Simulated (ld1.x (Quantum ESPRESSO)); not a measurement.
Scattering properties, TM semilocal potential for Np

- Element: Np
- Generator: ld1.x (Quantum ESPRESSO) 7.5
- Type: norm-conserving Troullier–Martins (semilocal form)
- Functional: LDA (PZ)
- Relativity: scalar-relativistic
- Frozen core: [Xe] 4f14 5d10
- Valence charge: 15
- Reference configuration: 5f4 6s2 6p6 6d1 7s1 7p0 (charge +1)
- Partial waves: 6p (bound): rc 1.80 bohr; 6d (bound): rc 3.84 bohr; 5f (bound): rc 1.65 bohr; 6s (bound): rc 1.80 bohr
- Local potential: the s channel
- Core correction: none

Occupied shells without a wave of their own: 7s. They enter only through the test configuration that unscreens the potential.

The phase is arctan(r·u′/u) with u = r·R(r), unwrapped; energies in Ry, scanned from -6 to 5 Ry. A pole is an energy at which the radial function vanishes at the test radius. The pseudo phase is shifted by a multiple of π to meet the all-electron one at the reference energy, and phase errors are pseudo minus all-electron; the curves can meet again beyond the range given. Levels narrower than the energy grid can be missing from the lists of poles.

```tsv
channel	radius (bohr)	reference energy (Ry)	poles, all-electron	poles, pseudo	unbroken range about the reference energy with phases within 0.05 rad	phase error 1 Ry above the reference energy (rad)
s	4.15	-4.15	-0.11, 3.53	-0.19, 3.04	below -1.0	-0.000
p	4.15	-2.23	-2.21, 0.80, 4.80	-2.21, 0.78, 4.57	below 2.1	-0.000
d	4.15	-0.60	-0.38, 2.33	-0.38, 2.24	below 3.3	-0.002
f	4.15	-0.78	-0.76, 1.41, 4.65	-0.76, 1.42, 4.75	below 2.6	+0.006
```

The potential misses its own reference levels by up to 0.3 eV.

Phases in the s channel:

```csv
E (Ry),all-electron,pseudo
-6.00,1.464,1.464
-5.48,1.458,1.458
-4.96,1.451,1.451
-4.44,1.442,1.442
-3.92,1.433,1.433
-3.40,1.418,1.418
-2.88,1.398,1.398
-2.36,1.367,1.367
-1.84,1.311,1.310
-1.32,1.154,1.147
-0.80,-0.454,-0.628
-0.28,-1.505,-1.535
0.24,-1.663,-1.694
0.76,-1.803,-1.883
1.28,-2.260,-3.064
1.80,-4.191,-4.438
2.32,-4.545,-4.617
2.84,-4.645,-4.692
3.36,-4.698,-4.745
3.88,-4.739,-4.803
4.40,-4.781,-4.913
4.92,-4.840,-5.638
```

Run time: the calculation behind this took 2.3 s of wall time on one thread (processor not recorded).
